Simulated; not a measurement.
Problem. Species: Th I. Configuration: [Rn] 6d2 7s2. Method: Dirac Kohn-Sham, PBEsol, spin-unpolarised, spherical densities, point nucleus; open shells fill j = l - 1/2 first; computed with a radial shooting solver on a logarithmic mesh with Libxc functionals. Some entries of the table are withheld. Estimate them.

| orbital | occ. | eigenvalue (hartree) | r(max) (bohr) | <1/r> (bohr^-1) |
|---|---|---|---|---|
| 1s1/2 | 2 | -4034.378 | 0.008437 | 118.3 |
| 2s1/2 | 2 | -747.2625 | 0.05017 | 29.75 |
| 2p1/2 | 2 | -719.9322 | 0.03601 | 29.64 |
| 2p3/2 | 4 | -593.7681 | 0.04470 | 22.21 |
| 3s1/2 | 2 | -187.2213 | 0.1415 | 10.84 |
| 3p1/2 | 2 | (1) | 0.1312 | 10.73 |
| 3p3/2 | 4 | (2) | 0.1485 | 8.773 |
| 3d3/2 | 4 | -126.2245 | 0.1144 | 8.677 |
| 3d5/2 | 6 | -120.2970 | 0.1190 | 8.273 |
| 4s1/2 | 2 | -47.03627 | 0.3154 | 4.639 |
| 4p1/2 | 2 | -41.50488 | 0.3117 | 4.525 |
| 4p3/2 | 4 | -34.05408 | 0.3456 | 3.849 |
| 4d3/2 | 4 | -25.21149 | 0.3338 | (3) |
| 4d5/2 | 6 | -23.83414 | 0.3437 | (4) |
| 4f5/2 | 6 | -12.23219 | 0.2941 | (5) |
| 4f7/2 | 8 | -11.88104 | 0.2984 | (6) |
| 5s1/2 | 2 | -10.34811 | 0.6606 | 2.039 |
| 5p1/2 | 2 | -8.24331 | 0.6818 | 1.925 |
| 5p3/2 | 4 | -6.53244 | 0.7538 | 1.678 |
| 5d3/2 | 4 | (7) | 0.8218 | 1.453 |
| 5d5/2 | 6 | (8) | 0.8459 | 1.401 |
| 6s1/2 | 2 | -1.66960 | (9) | 0.8647 |
| 6p1/2 | 2 | -1.06370 | 1.546 | 0.7648 |
| 6p3/2 | 4 | -0.77533 | 1.734 | 0.6629 |
| 7s1/2 | 2 | -0.16043 | 3.535 | 0.3092 |
| 6d3/2 | 2 | -0.12045 | 2.383 | 0.4208 |
| 6d5/2 | 0 | -0.10166 | 2.496 | 0.3975 |

Solution. 
(1) 3p1/2 eigenvalue (hartree): -174.8385
(2) 3p3/2 eigenvalue (hartree): -145.9429
(3) 4d3/2 <1/r> (bohr^-1): 3.667
(4) 4d5/2 <1/r> (bohr^-1): 3.525
(5) 4f5/2 <1/r> (bohr^-1): 3.248
(6) 4f7/2 <1/r> (bohr^-1): 3.195
(7) 5d3/2 eigenvalue (hartree): -3.46028
(8) 5d5/2 eigenvalue (hartree): -3.20878
(9) 6s1/2 r(max) (bohr): 1.414

Run time: the run behind this needed 0.23 s of wall time on one thread (processor not recorded).
